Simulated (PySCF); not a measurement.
Isomers of C3H6S. Gas-phase values, no solvent. One relaxed conformer stands for each flexible species; it need not be the lowest. Strings in code marks are SMILES.

The HOMO from two functionals at the same geometries (PBE0-D3(BJ)/def2-TZVP), both in PySCF: PBE-D3(BJ)/def2-TZVP and PBE0-D3(BJ)/def2-TZVP. 

```
species                                                 PBE-D3(BJ)/def2-TZVP (eV)  PBE0-D3(BJ)/def2-TZVP (eV)
------------------------------------------------------  -------------------------  --------------------------
`C1(S)CC1` (H–S–C–C torsion 37°)                                            -5.27                       -6.48
`C(CS)=C` (C–C–C–S torsion -119°, C–C–S–H torsion 57°)                      -5.63                       -6.85
`CC(C)=S`                                                                   -5.03                       -6.26
`S/C=C\C` (C–C–S–H torsion 0°)                                              -5.24                       -6.30
`C(C)C=S` (C–C–C–S torsion 120°)                                            -5.18                       -6.41
`SC(C)=C` (C–C–S–H torsion 0°)                                              -5.34                       -6.43
```

Over these rows, drawn at random from the members with no instability flagged (it was tested for open shells, ions and some series alone), PBE minus PBE0-D3(BJ): mean +1.18 eV, from +1.07 eV to +1.23 eV.
